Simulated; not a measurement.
Born–Oppenheimer molecular dynamics of C2H8O2Si (13 atoms, charge 0, multiplicity 1). It goes on from the last frame of an earlier run, with new velocities.

These are results of an electronic-structure code, UKS PBE/STO-3G, not measurements.

* ensemble: NVT, Nosé–Hoover chain
* time step: 1 fs
* steps asked: 279
* set temperature: 1500 K
* thermostat: time constant 100 fs, chain length 3 (defaults)
* seed: 682079

First frame:

```xyz
13
Properties=species:S:1:pos:R:3
O 0.412 0.892 1.909
C 0.940 0.180 0.718
O 0.637 -1.265 0.776
C 0.273 0.702 -0.640
Si -1.166 -0.421 -1.141
H -0.620 0.616 1.806
H 2.046 0.434 0.740
H 1.042 -1.460 1.680
H -0.129 1.736 -0.460
H 1.017 0.761 -1.458
H -1.900 0.144 -2.270
H -2.070 -0.477 -0.011
H -0.778 -1.746 -1.548
```

Q: What does the run give?

A: The run went to its last step.

```
steps done                                               : 279
time covered                                             : 279 fs
mean temperature over the second half                    : 1336 K
spread of the potential energy over the second half      : 23.9 meV per atom
mean potential energy of the second half above the start : 126.3 meV per atom
```

The conserved energy wandered by up to 5.0 meV per atom (net 3.8 meV per atom), which is poor conservation. The mean temperature of the second half is 11 % below the set value. A run of 0.28 ps of so small a system gives no equilibrium averages. Limits of this set-up: minimal basis.

Q: What happens to the structure?

A: The same pairs are bonded in the first frame and the last. Pairs count as bonded within 1.25 times the sum of covalent radii (0.12 Å more for H–H). The details hang on the random start.

Q: How do temperature and energy run in time?

A: 
```
time (fs)  T (K)  potential energy less start (eV)  conserved less start (meV/atom)
      0.0   1500                             0.000                             0.00
     23.0    642                             1.270                             2.29
     46.0    744                             1.213                             2.47
     69.0    926                             1.113                             1.17
     92.0   1234                             0.898                             0.83
    115.0    995                             1.500                             2.38
    138.0    973                             1.739                             3.15
    161.0   1147                             1.654                             2.91
    184.0   1539                             1.209                             1.72
    207.0   1097                             1.969                             3.14
    230.0   1455                             1.588                             2.89
    253.0   1607                             1.492                             2.36
    276.0   1370                             1.946                             2.09
```

Time of the run: 14 min on 1 thread of Intel(R) Xeon(R) Platinum 8375C CPU @ 2.90GHz (Ice Lake) (shared host), peak memory 0.21 GiB.
